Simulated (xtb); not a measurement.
xtb input:

```bash
xtb mol.xyz --gfn 2 --sp --chrg -1 --uhf 0
```
mol.xyz:
```
3

O     -1.26833340    -0.54710562     0.00824721
S     -0.14922914     0.49793037     0.02004487
F      1.39270370    -0.39889344    -0.04296616
```

Problem. Which total energy does the run end on?

Solution. -12.24757 Eh (GFN2-xTB).
